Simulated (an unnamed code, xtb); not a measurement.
## Isomers of C6H3FO2 in order of energy

4 gas-phase structures of C6H3FO2, from a drawn sample of its isomers (lower ones may exist). Each was relaxed with GFN2-xTB:

A. `O=C1C=CC(=O)C(F)=C1`, a singlet
B. `C#CC1=C(F)OC(=O)C1`, a singlet
C. `Fc1cc2occc2o1`, a singlet
D. `O=C1C=CC(F)=CC1=O`, a singlet

**Question.** Make a reasoned guess at their ranking by r2SCAN-D4/def2-SVP single-point energy.

**Answer.** Calculated order at r2SCAN-D4/def2-SVP: A (0.0), D (4.2), C (14.6), B (26.2) kcal/mol.

Energies above the lowest of each column, in kcal/mol; the last columns are at B3LYP-D3(BJ)/def2-SVP geometries and were run for some of them only (a dash: not run or not comparable):

```csv
structure,GFN2-xTB,HF/STO-3G,r2SCAN-D4/def2-SVP,B3LYP-D3(BJ)/def2-SVP,CCSD(T)/def2-SVP + ΔMP2/def2-TZVPP
A,34.1,27.6,0.0,0.0,0.0
D,35.9,28.3,4.2,4.1,5.0
C,0.0,0.0,14.6,18.5,19.6
B,33.9,33.6,26.2,–,–
```

CCSD(T)/def2-SVP + ΔMP2/def2-TZVPP puts A lowest of those it was run on; GFN2-xTB picks C, HF/STO-3G picks C. Frequencies (GFN2-xTB) were run for A, C, D alone. ΔMP2 is the change of the MP2 energy from the smaller to the larger basis.

Over these structures GFN2-xTB departs from r2SCAN-D4/def2-SVP by 18.2 kcal/mol on average once a common shift is removed. The r2SCAN-D4/def2-SVP energy: about 1.8 s on a shared host (unnamed code).

Hardware used for the timed runs behind this: 4 threads of Arm Neoverse V1. The machines were shared with other jobs. The unnamed code was a development build.
